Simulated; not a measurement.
B(OEt)3 (C6H15BO3). Charge 0, multiplicity 1. Geometry PBE-D4/def2-SVP; atoms count from 1.

```xyz
25

B     0.317   -0.218    0.650
O     0.348    0.012   -0.715
C    -0.534   -0.520   -1.691
C    -0.513   -2.042   -1.728
H    -1.573   -0.146   -1.539
H    -0.199   -0.112   -2.669
H    -1.171   -2.425   -2.535
H     0.515   -2.414   -1.913
H    -0.862   -2.473   -0.766
O    -0.757   -0.621    1.411
C    -2.128   -0.442    1.102
C    -2.506    1.025    0.936
H    -2.419   -1.024    0.196
H    -2.699   -0.884    1.946
H    -3.595    1.131    0.750
H    -2.252    1.599    1.850
H    -1.966    1.488    0.083
O     1.481   -0.032    1.355
C     2.706    0.272    0.696
C     2.848    1.764    0.422
H     3.520   -0.078    1.366
H     2.782   -0.297   -0.259
H     3.842    1.986   -0.020
H     2.070    2.106   -0.289
H     2.748    2.347    1.361
```

(1) Estimate the Mulliken populations from the PBE0/def2-TZVP orbitals of the program.

(2) And the Mayer bond orders between bonded heavy atoms (over 0.3)?

Results:

(1) 
| atom | charge (e) |
| --- | --- |
| B1 | 0.32 |
| O2 | -0.29 |
| C3 | -0.07 |
| C4 | -0.37 |
| H5 | 0.10 |
| H6 | 0.12 |
| H7 | 0.13 |
| H8 | 0.13 |
| H9 | 0.14 |
| O10 | -0.27 |
| C11 | -0.06 |
| C12 | -0.38 |
| H13 | 0.09 |
| H14 | 0.12 |
| H15 | 0.13 |
| H16 | 0.13 |
| H17 | 0.13 |
| O18 | -0.27 |
| C19 | -0.01 |
| C20 | -0.39 |
| H21 | 0.11 |
| H22 | 0.09 |
| H23 | 0.12 |
| H24 | 0.14 |
| H25 | 0.12 |
Mulliken values and Mayer orders depend strongly on the basis.

(2) B1–O2 1.18 (1.38 Å); B1–O10 1.26 (1.38 Å); B1–O18 1.31 (1.37 Å); O2–C3 0.96 (1.42 Å); C3–C4 1.01 (1.52 Å); O10–C11 0.95 (1.42 Å); C11–C12 1.01 (1.52 Å); O18–C19 0.93 (1.42 Å); C19–C20 1.02 (1.52 Å).
